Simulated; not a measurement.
The structure below was handed to an optimiser as a first guess. SiCH4, start arrangement: two intended bridges, folded.

```xyz
6

Si    -0.1499    -0.1965    -0.8767
C     -0.1499    -0.1965     0.9933
H     -0.1499    -0.1965    -2.2967
H     -0.1499    -0.1965     2.0633
H      1.0657    -0.1965     0.0583
H     -0.4660     0.9826     0.0583
```
Charge 0, spin multiplicity 1.

Problem. What does the optimisation end at, by PBE/def2-TZVP, restricted as run?

Solution. After 23 energy evaluations the energy has fallen by 597.1 kJ/mol and the atoms rearrange to a network that is three-dimensional, 5 bonds (1 C with 4 neighbours, 1 Si with 2 neighbours), SMILES C[SiH]. Against the start: No longer counted as bonds: Si1–H5 (1.53 → 2.56 Å), Si1–H6 (1.54 → 2.50 Å). Newly counted as bonds: C2–H5 (1.53 → 1.10 Å), C2–H6 (1.54 → 1.11 Å). The end point (Cs): minimum.

Final geometry:
```xyz
6

Si     0.4308    -0.2266    -1.3949
C      0.2215     0.1288     0.4656
H     -1.0740    -0.4919    -1.6181
H     -0.2453    -0.7422     0.9601
H      1.1602     0.3722     0.9800
H     -0.4931     0.9598     0.6071
```

Another start of this set ends 14.18 kJ/mol lower at this level (C=[SiH2]; C2v). Bonds are judged by distance (1.2 times the sum of covalent radii, 1.32 for bridging hydrogen, 1.5 where pieces are held stiffly; atoms across a flat four-ring of two O, N, S or halogen bridges, and doubly bridged s-block atoms, are not joined).
